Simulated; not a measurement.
The first iterations of a band of C$_{2}$H$_{10}$Si$_{2}$ (14 atoms, charge 0, multiplicity 1).

Level of theory: RKS r2SCAN-D4/6-31G*.

* movable images: 9
* climbing image: from the first iteration
* spring: 5.0 eV/Å²
* optimiser: lbfgs
* start path: through a guess of the saddle point
* force threshold: 0.05 eV/Å
* iteration limit: 60
* end points: relaxed

Initial state:

```xyz
14
Properties=species:S:1:pos:R:3
Si -0.039 -0.077 0.314
H -0.365 -0.284 1.761
Si 2.292 0.054 0.111
H 2.959 -1.196 0.583
H 2.692 0.261 -1.315
H 2.852 1.192 0.900
C -0.837 1.533 -0.270
H -1.928 1.490 -0.159
H -0.474 2.393 0.306
H -0.615 1.721 -1.328
C -0.700 -1.543 -0.678
H -1.788 -1.628 -0.571
H -0.476 -1.428 -1.746
H -0.254 -2.488 -0.344
```

Final state:

```xyz
14
Properties=species:S:1:pos:R:3
Si -0.014 -0.055 0.330
H -0.269 -0.204 1.798
Si 2.305 0.035 0.003
H 2.973 -1.226 0.448
H 2.628 0.226 -1.445
H 2.925 1.169 0.753
C -0.820 1.544 -0.273
H -0.642 1.694 -1.345
H -1.906 1.516 -0.114
H -0.426 2.419 0.258
C -0.743 -1.547 -0.571
H -1.828 -1.601 -0.417
H -0.559 -1.484 -1.651
H -0.305 -2.486 -0.211
```

| iteration | highest image above the first end (eV) | largest band force component (eV/Å) |
| --- | --- | --- |
| 1 | 9.525 | 23.695 |
| 2 | 3.017 | 6.427 |
| 3 | 2.725 | 2.677 |
| 4 | 2.282 | 2.422 |
| 5 | 1.446 | 1.872 |
| 6 | 0.778 | 3.319 |
| 7 | 0.709 | 1.225 |
| 8 | 0.615 | 1.117 |
| 9 | 0.466 | 1.074 |
| 10 | 0.360 | 2.505 |
| 11 | 0.239 | 0.817 |

Problem. Does the band converge within its limit, and where does its top end?

Solution. The forces met the threshold. It ended after 33 iterations with the highest image 0.139 eV above the first end. The order of the stationary point at the top wasn't checked. Another band between the same ends, with other settings, climbed to 0.067 eV only, so this may not be the lowest route.

Time of the run: 12 min on 2 threads of AMD EPYC 7B13 (Zen 3) (shared host), peak memory 0.19 GiB.
